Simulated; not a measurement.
Results of a calculation; reference values are marked as such.
Q: Mean orbital radii <r> (bohr) of neutral radium, [Rn] 7s2, of relativity; Dirac values are averaged over j with weights 2j + 1. Spin-unpolarised spherical Kohn-Sham, PBE, point nucleus unless stated (finite: rms radius 5.7211 fm), a radial shooting solver on a logarithmic mesh with Libxc functionals. A level marked "c x" has the speed of light scaled by that factor.

shell  non-rel.
3p       0.1711
3d       0.1485
4s       0.3880
4p       0.3885
4d       0.3874
4f       0.3806
5s       0.8206
5p       0.8626
5d       0.9847
6s        1.880
6p        2.143
7s        5.225

Give the values at the level "Dirac, c x 100".

A: 
shell  Dirac, c x 100  change of magnitude (%)
3p             0.1711                    0.00
3d             0.1485                    0.00
4s             0.3880                    0.00
4p             0.3885                    0.00
4d             0.3874                    0.00
4f             0.3806                    0.00
5s             0.8206                    0.00
5p             0.8625                    0.00
5d             0.9847                    0.00
6s              1.880                    0.00
6p              2.143                    0.00
7s              5.225                    0.00

Run times: of two timed runs behind this, the shorter took 0.12 s of wall time and the longer 0.17 s, on one thread (processor not recorded).
